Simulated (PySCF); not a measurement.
C2H6GeSi.
Atom-mapped SMILES: `[CH:1]#[C:2][SiH2:3][GeH3:4]` (hydrogens: H5 on C1; H6, H7 on Si3; H8, H9, H10 on Ge4)

The closed-shell SCF was solved with PySCF and density fitting under several settings on one GFN2-xTB geometry (grid level 2 and gas phase unless stated).

```
                                    settings  basis functions  SCF cycles      E (Eh)  HOMO (eV)  LUMO (eV)  dipole (D)
                               PBE0/pcSseg-1              129          12  -2445.5166      -8.07      -0.25        0.49
                              PBE0/def2-SVPD              150          11  -2445.3485      -8.06      -0.33        0.48
LDA/3-21G, IEF-PCM water, start guess huckel               65          10  -2429.1367      -6.85      -0.76        0.17
```

Problem. Estimate the rows for these settings: (1) PBE0/ANO-RCC-VDZP; (2) PW91/def2-SVP, grid level 1.

Solution. 
```
                   settings  basis functions  SCF cycles      E (Eh)  HOMO (eV)  LUMO (eV)  dipole (D)
          PBE0/ANO-RCC-VDZP              103          11  -2432.4668      -7.99      -0.19        0.64
PW91/def2-SVP, grid level 1              108          10  -2445.9185      -6.84      -1.04        0.43
```

Problem. Over all rows, what range does the HOMO–LUMO gap span?

Solution. From 5.80 eV (PW91/def2-SVP, grid level 1) to 7.82 eV (PBE0/pcSseg-1). The functional of the narrowest has no exact exchange, that of the widest 25 % exact exchange.

Problem. And the dipole moment?

Solution. From 0.17 D (LDA/3-21G, IEF-PCM water, start guess huckel) to 0.64 D (PBE0/ANO-RCC-VDZP); the largest is 3.76 times the smallest, and the median is 0.48 D.

Problem. Compare two rows with the functional PBE0: PBE0/pcSseg-1 and PBE0/ANO-RCC-VDZP. Which energy is lower, and by how much?

Solution. PBE0/pcSseg-1 (129 functions) lies 13.0498 Eh or 8189 kcal/mol below PBE0/ANO-RCC-VDZP (103 functions).

Cycle counts include a coarse-grid stage where the run had one. ANO-RCC sets were contracted for a scalar-relativistic Hamiltonian, but ran non-relativistically here. Geometry: GFN2-xTB; no vibrations or thermal averaging.

Wall time of the runs with 10 atoms in the input: LDA/3-21G NMR shielding, 7.6 s; PW91/def2-SVP indirect spin-spin coupling, 21 s; TDDFT PBE0/def2-SVPD, 25 s; PBE0/pcSseg-1 NMR shielding, 27 s; TDDFT PBE0/ANO-RCC-VDZP, 39 s. They ran on one thread of Arm Neoverse N1 (where recorded). Each time covers all that its run computed. Some hosts were shared with other jobs, which can slow a run.
